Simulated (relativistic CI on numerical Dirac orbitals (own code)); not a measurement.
# Slater and spin-orbit integrals, Bk VII

Method of calculation: Dirac-Coulomb-Breit CI, orbitals from a KLI potential per configuration, QED by a radiative potential, unscaled Slater integrals (own radial code, finite nucleus).

Slater integrals F^k, G^k are unscaled and averaged over j, outside the closed core [Xe] 4f14 5d10 6p6; ζ comes from projecting the Hamiltonian with its Breit term on Σ l·s of the shell.

- 5f⁵6s²: F^2(5f,5f) = 96357, F^4(5f,5f) = 63700, F^6(5f,5f) = 47052, ζ(5f) = 3885.3 cm⁻¹; <r>(5f) = 1.048, <r^2>(5f) = 1.284 (bohr units).
- 5f⁴6s²6d: F^2(5f,5f) = 98542, F^4(5f,5f) = 65306, F^6(5f,5f) = 48306, ζ(5f) = 4094.1, F^2(5f,6d) = 45055, F^4(5f,6d) = 24557, G^1(5f,6d) = 20107, G^3(5f,6d) = 17309, G^5(5f,6d) = 13782, ζ(6d) = 5217.9 cm⁻¹; <r>(5f) = 1.027, <r^2>(5f) = 1.23, <r>(6d) = 1.895, <r^2>(6d) = 4.01 (bohr units).
- 5f⁴6s²7s: F^2(5f,5f) = 99003, F^4(5f,5f) = 65655, F^6(5f,5f) = 48580, ζ(5f) = 4101.4, G^3(5f,7s) = 6637.7 cm⁻¹; <r>(5f) = 1.023, <r^2>(5f) = 1.22, <r>(7s) = 2.511, <r^2>(7s) = 6.961 (bohr units).

Averages of the first 7 configurations, taken without configuration mixing, which lowers the lowest level and can move excited configurations by several eV; other configurations of the list can lie among them:

```csv
Configuration,Parity,States,Average energy above the lowest level (eV)
5f⁵6s²,odd,2002,8.6
5f⁴6s²6d,even,10010,31.3
5f⁴6s²7s,even,2002,39.2
5f⁴6s²7p,odd,6006,49.8
5f⁷,odd,3432,115.8
5f⁴6s²8s,even,2002,63.8
5f³6s²7s²,odd,364,76.3
```

Run time: the calculation behind this took 2 s on one thread (processor not recorded).
